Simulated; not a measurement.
The numbers below are computed, except where a source is named.
Hf2+, 70 electrons, occupied as [Kr] 4d10 4f14 5s1 5p6 5d2 6d1 (not the ground configuration). Level of theory: Dirac Kohn-Sham, PBEsol, spin-unpolarised, spherical densities, finite nucleus; open shells fill j = l - 1/2 first; Fermi nuclear charge, rms radius 5.347 fm (a radial shooting solver on a logarithmic mesh with Libxc functionals).

Radial electron density D(r) = 4 pi r^2 rho(r):

| r (bohr) | D(r) (e/bohr) |
|---|---|
| 0.0009624 | 6.526 |
| 0.001325 | 10.69 |
| 0.001825 | 17.15 |
| 0.002513 | 26.79 |
| 0.003461 | 40.28 |
| 0.004767 | 57.56 |
| 0.006564 | 76.74 |
| 0.008968 | 93.00 |
| 0.01235 | 101.1 |
| 0.01701 | 97.65 |
| 0.02342 | 90.08 |
| 0.03225 | 95.58 |
| 0.04442 | 118.5 |
| 0.06117 | 130.3 |
| 0.08424 | 110.8 |
| 0.116 | 102.5 |
| 0.1598 | 118.9 |
| 0.22 | 91.72 |
| 0.303 | 59.16 |
| 0.4172 | 70.19 |
| 0.5746 | 54.46 |
| 0.7913 | 25.65 |
| 1.09 | 14.35 |
| 1.489 | 7.717 |
| 2.05 | 2.453 |
| 2.823 | 0.5172 |
| 3.888 | 0.2621 |
| 5.354 | 0.2567 |
| 7.374 | 0.08597 |
| 10.15 | 0.006834 |

D(r) has 5 maxima, at r = 0.0131, 0.0583, 0.162, 0.438, 4.67 bohr, and minima at 0.0254, 0.105, 0.308, 3.74 bohr, inside which lie 2.02, 11.10, 29.78, 69.12 electrons.

Cost: the calculation behind this took 0.21 s of wall time on one thread (processor not recorded).
